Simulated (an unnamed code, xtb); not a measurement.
Final energies of H7NSi3 (drawn as N1[SiH2][SiH2][SiH2]1), multiplicity 1 in kcal/mol relative to the start "all coordinates scaled by 0.85", each level at its own relaxed geometry (xtb for GFN2-xTB, else the unnamed code in def2-TZVP; the unnamed code runs restricted). A star marks a level that ends at another structure (bonds, symmetry or shape) than PBE0. A few starts can't show that the lowest structure is among them.

The structure taken as zero, at PBE0/def2-TZVP:

```xyz
11

N     -1.2372    -0.0529     0.4624
Si    -0.2863     1.3971     0.3020
Si     1.4529     0.0615    -0.5390
Si    -0.3091    -1.4222    -0.0814
H     -2.1821    -0.0930     0.8135
H     -0.0486     2.0986     1.5969
H     -0.8864     2.4024    -0.6226
H      1.8274     0.2523    -1.9645
H      2.6778    -0.0616     0.2936
H     -0.9231    -2.1345    -1.2396
H     -0.0854    -2.4477     0.9787
```
Charge 0, spin multiplicity 1.

```csv
start,ends at PBE0 as,GFN2-xTB,PBE,PBE0
all coordinates scaled by 0.85,same bonds (C2v),0.0,0.0,0.0
H7 moved onto Si3,"lost Si–Si, Si–H; formed Si–H (bonds: 1 H–N, 6 H–Si, 2 N–Si, 1 Si–Si) (Cs)",12.1,39.6*,27.4
```

* H7 moved onto Si3, PBE: lost Si–H; formed Si–Si, Si–H (bonds: 1 H–N, 6 H–Si, 2 N–Si, 3 Si–Si) (C1).

H7 moved onto Si3 at PBE0: On the way the run lingered on a plateau 16.6 kcal/mol above its end.
